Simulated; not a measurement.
Ideal-gas functions of ClGaH, SMILES `[Cl][GaH]` radical at 298.15 K and 1 bar, from a frequency run at PBE0-D4/def2-TZVP.

Molar mass 106.18 g/mol, point group Cs (symmetry number 1), electronic degeneracy 2, moments of inertia 2.053, 112.483, 114.536 u Å². Harmonic wavenumbers (cm⁻¹, unscaled): 397, 521, 1756.

Use S(trans) = R[1.5 ln M + 2.5 ln T − 1.1517]; rotational temperatures θ = 24.2544 K / I; S(rot) = R[ln(√π/σ · √(T³/θAθBθC)) + 1.5]; for each mode x = 1.438777 ν̃/T, S = R[x/(eˣ − 1) − ln(1 − e⁻ˣ)] and H = RT x/(eˣ − 1); 1 cm⁻¹ = 0.0119627 kJ/mol; R = 8.31446 J/(mol·K).

**Question.** By hand: the entropy, in J/(mol·K).

**Answer.** Translation 167.0. Rotation: θ = 11.8141, 0.2156, 0.2118 K, giving 90.9. Vibration, mode by mode: 4.07, 2.54, 0.02, in all 6.6. Electronic 5.8. Sum 270.3 J/(mol·K).

**Question.** By hand: H − E and G − E in kJ/mol, counted from the electronic energy.

**Answer.** Zero-point energy ½ × 2674 × 0.0119627 = 16.0; thermal vibration 1.4; translation, rotation and pV give 4 RT = 9.9. H − E = 27.3 kJ/mol, and G − E = 27.3 − 298.15 × 270.3/1000 = -53.3 kJ/mol.

Vibration gives 2 % of the entropy.

Wall times of runs on this molecule (3 atoms): PBE0-D4/def2-TZVP relaxation, 12 s; PBE0-D4/def2-TZVP vibrational analysis, 29 s. They ran on 2 threads (processor not recorded). The program was a development build.
